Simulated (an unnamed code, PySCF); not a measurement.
Compounds of Si with 4 ligands, in which CH3 is traded for OH. Quantity: C-H bond dissociation enthalpy, 298 K, in kcal/mol. Geometries: B3LYP-D3(BJ)/def2-TZVP minima from the unnamed code, one conformer each, not searched for the lowest. Frequencies are from the unnamed code or PySCF. Correlated levels leave the core frozen unless marked. Open shells are spin-unrestricted. No spin-orbit coupling. No relativistic terms. Basis-set limits of correlation are two-point, X^-3; Hartree-Fock from the larger set. The bracket is a focal-point correction in the basis named. Rows marked 298 K are enthalpies with B3LYP-D3(BJ) harmonic zero-point and thermal terms. The first level has limits of its own.

```json
[
 {"n(OH)": "0", "species (SMILES)": "C[Si](C)(C)C, to [CH2][Si](C)(C)C + H atom", "RI-MP2/CBS(cc-pV(T+d)Z,cc-pV(Q+d)Z)+[CCSD(T)-MP2]/cc-pV(T+d)Z (unnamed code)": "101.8", "PBE/def2-TZVPD (unnamed code)": "97.9", "wB97X-V/def2-TZVPD (unnamed code)": "100.8"},
 {"n(OH)": "1", "species (SMILES)": "C[Si](C)(C)O, to [CH2][Si](C)(C)O + H atom", "RI-MP2/CBS(cc-pV(T+d)Z,cc-pV(Q+d)Z)+[CCSD(T)-MP2]/cc-pV(T+d)Z (unnamed code)": "?", "PBE/def2-TZVPD (unnamed code)": "?", "wB97X-V/def2-TZVPD (unnamed code)": "?"},
 {"n(OH)": "2", "species (SMILES)": "C[Si](C)(O)O, to [CH2][Si](C)(O)O + H atom", "RI-MP2/CBS(cc-pV(T+d)Z,cc-pV(Q+d)Z)+[CCSD(T)-MP2]/cc-pV(T+d)Z (unnamed code)": "101.0", "PBE/def2-TZVPD (unnamed code)": "97.1", "wB97X-V/def2-TZVPD (unnamed code)": "99.9"},
 {"n(OH)": "3", "species (SMILES)": "C[Si](O)(O)O, to [CH2][Si](O)(O)O + H atom", "RI-MP2/CBS(cc-pV(T+d)Z,cc-pV(Q+d)Z)+[CCSD(T)-MP2]/cc-pV(T+d)Z (unnamed code)": "102.4", "PBE/def2-TZVPD (unnamed code)": "98.6", "wB97X-V/def2-TZVPD (unnamed code)": "101.4"}
]
```

**Question.** Fit a straight line through the known rows at each level by least squares, predict the withheld row (n(OH) = 1), and compare with the run.

**Answer.** 
- The known rows have mean n(OH) = 1.66667 and Σ(n(OH) - mean)² = 4.6667.
- RI-MP2/CBS(cc-pV(T+d)Z,cc-pV(Q+d)Z)+[CCSD(T)-MP2]/cc-pV(T+d)Z: mean 101.733, Σ(n(OH) - mean)(y - mean) = 0.533, slope 0.114 kcal/mol a step; the line gives 101.733 + (0.114)×(1 - 1.66667) = 101.7; the run gives 101.7, +0.0 from the line, whose largest residual on the known rows is 0.8.
- PBE/def2-TZVPD: mean 97.867, Σ(n(OH) - mean)(y - mean) = 0.667, slope 0.143 kcal/mol a step; the line gives 97.867 + (0.143)×(1 - 1.66667) = 97.8; the run gives 97.7, -0.1 from the line, whose largest residual on the known rows is 0.8.
- wB97X-V/def2-TZVPD: mean 100.700, Σ(n(OH) - mean)(y - mean) = 0.500, slope 0.107 kcal/mol a step; the line gives 100.700 + (0.107)×(1 - 1.66667) = 100.6; the run gives 100.6, +0.0 from the line, whose largest residual on the known rows is 0.8.
- PBE minus the first level along the series: -3.9, -4.0, -3.9, -3.8 kcal/mol.
